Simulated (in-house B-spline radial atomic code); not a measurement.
Whole-atom quantities along the 79-electron series, configuration [Xe] 4f14 5d10 6s1. Computed with a radial B-spline atomic code at the basis-set limit: non-relativistic Hartree-Fock, average of the configuration, point nuclei.

This level leaves out relativity, spin-orbit splitting included, which matters for heavy ions.

```tsv
ion	Z	E/Z² (Eh)	Σ<r²> (bohr²)	n(0)/Z³ (bohr⁻³)	Lamb diamagnetic shielding (ppm)	repulsion over attraction
Au	79	-2.8626	64.315	0.71748	9564.52	0.16061
Hg+	80	-2.8764	52.71	0.71784	9724.38	0.15994
Tl2+	81	-2.89	45.982	0.71818	9883.4	0.15917
Pb3+	82	?	?	?	?	?
Bi4+	83	-2.9166	37.419	0.71887	10200	0.15745
Po5+	84	-2.9296	34.361	0.7192	10357.7	0.15653
At6+	85	?	?	?	?	?
Rn7+	86	-2.9552	29.586	0.71985	10672.6	0.15462
```

Fill in the row of Pb3+.

E/Z² (Eh): -2.9034; Σ<r²> (bohr²): 41.167; n(0)/Z³ (bohr⁻³): 0.71853; Lamb diamagnetic shielding (ppm): 10041.9; repulsion over attraction: 0.15833.

Fill in the row of At6+.

E/Z² (Eh): -2.9425; Σ<r²> (bohr²): 31.792; n(0)/Z³ (bohr⁻³): 0.71953; Lamb diamagnetic shielding (ppm): 10515.3; repulsion over attraction: 0.15559.

With what power of Z does the column «Σ<r²> (bohr²)» change over this range?

A fit of the logarithm of its size against log Z from Z = 79 to 86 has slope -8.79. Unscreened non-relativistic hydrogenic orbitals would give -2.

Cost: 8 timed runs behind this took 0.09 to 0.17 s of wall time each (median 0.1 s), on one thread (processor not recorded).
